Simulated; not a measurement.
Program: an electronic-structure code.

Input file:

```yaml
crystal:
  periodic: [false, false, false]
  atoms:
    - { symbol: C, position_ang: [-1.768044, 0.481191, -0.281064] }
    - { symbol: C, position_ang: [-0.254638, 0.465783, -0.310045] }
    - { symbol: O, position_ang: [0.414051, 1.356731, 0.619086] }
    - { symbol: C, position_ang: [0.560528, -0.065866, 0.809558] }
    - { symbol: Sb, position_ang: [2.640233, -0.832292, 0.567586] }
    - { symbol: H, position_ang: [-2.16124, 1.375418, -0.808169] }
    - { symbol: H, position_ang: [-2.143141, 0.501914, 0.760942] }
    - { symbol: H, position_ang: [-2.176626, -0.416938, -0.789719] }
    - { symbol: H, position_ang: [0.202067, 0.446335, -1.319368] }
    - { symbol: H, position_ang: [0.028591, -0.470208, 1.695119] }
    - { symbol: H, position_ang: [2.102931, -2.458156, 0.21937] }
    - { symbol: H, position_ang: [2.632088, -0.439112, -1.129297] }
basis:
  gaussian: { orbitals: def2-SVP }
hamiltonian:
  xc: blyp
  dispersion: d4
neb:
  order_check: false
  images: 0
  f_tol: 0.05
  max_iterations: 8
  climbing: true
  final_atoms:
    - { symbol: C, position_ang: [-1.88868482, 0.51530466, -0.16573313] }
    - { symbol: C, position_ang: [-0.42148774, 0.48822813, -0.53897547] }
    - { symbol: O, position_ang: [0.45126032, 1.36611088, 0.20965951] }
    - { symbol: C, position_ang: [0.62126086, -0.05873592, 0.36589741] }
    - { symbol: Sb, position_ang: [2.52637712, -0.87068918, -0.45061275] }
    - { symbol: H, position_ang: [-2.37901627, 1.42411218, -0.57293488] }
    - { symbol: H, position_ang: [-2.01573758, 0.51788964, 0.93449659] }
    - { symbol: H, position_ang: [-2.4150032, -0.36864688, -0.58314181] }
    - { symbol: H, position_ang: [-0.21239151, 0.47477749, -1.6286944] }
    - { symbol: H, position_ang: [0.30441977, -0.4574274, 1.34941839] }
    - { symbol: H, position_ang: [2.14770545, -2.49750128, 0.05978921] }
    - { symbol: H, position_ang: [3.35809761, -0.58862233, 1.05483032] }
  initial_path:
    images:
      - { positions_ang: [[-1.768044, 0.481191, -0.281064], [-0.254638, 0.465783, -0.310045], [0.414051, 1.356731, 0.619086], [0.560528, -0.065866, 0.809558], [2.640233, -0.832292, 0.567586], [-2.16124, 1.375418, -0.808169], [-2.143141, 0.501914, 0.760942], [-2.176626, -0.416938, -0.789719], [0.202067, 0.446335, -1.319368], [0.028591, -0.470208, 1.695119], [2.102931, -2.458156, 0.21937], [2.632088, -0.439112, -1.129297]] }
      - { positions_ang: [[-1.75345843, 0.46083742, -0.2211385], [-0.29104378, 0.37060011, -0.42134668], [0.43459452, 1.24027735, 0.41616876], [0.5845173, -0.14679242, 0.68500648], [2.49173703, -0.99718725, 0.20973299], [-2.1831378, 1.34407189, -0.82437745], [-2.02330806, 0.66959225, 0.83443425], [-2.2495692, -0.42452226, -0.56542852], [0.12498758, 0.32555246, -1.4219063], [0.02090491, -0.43567238, 1.64383501], [1.91909267, -2.61077094, 0.29680217], [3.00148324, 0.14881378, -0.5977832]] }
      - { positions_ang: [[-1.79367203, 0.47220864, -0.18269488], [-0.34666036, 0.37808182, -0.49765684], [0.44699762, 1.24340398, 0.27969326], [0.60476159, -0.14441572, 0.53711962], [2.45378507, -1.00998631, -0.12966659], [-2.25572989, 1.36030328, -0.74596608], [-1.98084025, 0.67491746, 0.89228578], [-2.32902826, -0.40842522, -0.49656945], [-0.01316525, 0.33503329, -1.52501511], [0.11284783, -0.43141218, 1.52860148], [1.93401748, -2.62388604, 0.24360857], [3.24348644, 0.098977, 0.13025924]] }
      - { positions_ang: [[-1.88868482, 0.51530466, -0.16573313], [-0.42148774, 0.48822813, -0.53897547], [0.45126032, 1.36611088, 0.20965951], [0.62126086, -0.05873592, 0.36589741], [2.52637712, -0.87068918, -0.45061275], [-2.37901627, 1.42411218, -0.57293488], [-2.01573758, 0.51788964, 0.93449659], [-2.4150032, -0.36864688, -0.58314181], [-0.21239151, 0.47477749, -1.6286944], [0.30441977, -0.4574274, 1.34941839], [2.14770545, -2.49750128, 0.05978921], [3.35809761, -0.58862233, 1.05483032]] }
```

Launched with:

```bash
$ dft run input.yaml --threads 2 --pin off --max-ram 3072MiB --backend cpu --events-out ev --progress --plain --runs-dir out
```

Q: What happens when this is run?

A: The input was rejected before any iteration.

```
Error: 2 input errors — fix all and re-run
  1. invalid value for `neb.images`: must be ≥ 1; got 0
  2. invalid value for `neb.initial_path`: its number of entries is 4 where neb.images is 0 — a listed band holds both endpoints and every movable image in path order, neb.images + 2 = 2 entries, and is never re-spaced: set neb.images to 2, or list 2 entries
```

Run time: the BLYP-D4/def2-SVP path search behind this (12 atoms in its input) lasted 0.03 s of wall time on 2 threads of Arm Neoverse V1. The host was shared with other jobs. The program was a development build.
